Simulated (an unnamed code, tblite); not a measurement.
Cost and result up the ladder for trans-PtH2(PMe2H)2 (C₄H₁₆P₂Pt) (23 atoms). Charge 0, multiplicity 1. Geometry: PBE0-D4/def2-SVP.

```tsv
atom	x (Å)	y (Å)	z (Å)
Pt1	0.022	0.028	-0.011
H2	1.175	-1.160	-0.071
P3	-0.374	-0.471	-2.185
C4	1.053	-0.238	-3.307
C5	-0.904	-2.193	-2.500
H6	-1.380	0.247	-2.886
H7	1.375	0.812	-3.268
H8	0.803	-0.509	-4.344
H9	1.879	-0.865	-2.942
H10	-0.124	-2.866	-2.116
H11	-1.832	-2.391	-1.947
H12	-1.067	-2.378	-3.572
H13	-1.129	1.216	0.048
P14	0.408	0.510	2.169
C15	0.807	2.257	2.533
C16	-0.989	0.136	3.290
H17	1.471	-0.149	2.842
H18	1.711	2.544	1.978
H19	0.968	2.422	3.609
H20	-0.026	2.879	2.176
H21	-1.865	0.705	2.947
H22	-1.227	-0.935	3.224
H23	-0.755	0.398	4.332
```

The unnamed code on 4 threads of Arm Neoverse N1 on a shared host. Times are rough, summed over both states, and most runs start from the orbitals of an earlier one. PBE0-D4/def2-TZVP serves as the yardstick here, not as an exact answer. The other state is a triplet at its own geometry.

In the def2 sets Pt takes a core potential; there is no spin–orbit coupling. The xTB rows come from tblite. The name describes the singlet; other states may take another shape. At PBE0-D4/def2-TZVP a singlet of charge 0 lies 1.93 eV below the triplet, each at its own geometry.

xTB has no spin-polarisation term.

```tsv
level	functions	triplet − singlet (eV)	difference from PBE0-D4/def2-TZVP (eV)
r2SCAN-D4/def2-TZVP	334	1.81	-0.12
GFN2-xTB	59	1.87	-0.07
r2SCANh-D4/def2-TZVP	334	1.83	-0.10
GFN1-xTB	75	2.35	0.42
revPBE-D4/def2-TZVP	334	1.87	-0.07
PBE0-D4/def2-TZVP (with forces)	334	1.93	0.00
PBE-D4/def2-TZVP	334	1.86	-0.07
```

(1) Estimate how long each takes.

## Answers

(1) PBE-D4/def2-TZVP 28 s; revPBE-D4/def2-TZVP 28 s; r2SCAN-D4/def2-TZVP 54 s; PBE0-D4/def2-TZVP (with forces) 69 s; r2SCANh-D4/def2-TZVP 83 s. On shared hardware such times vary by a factor of up to 3.
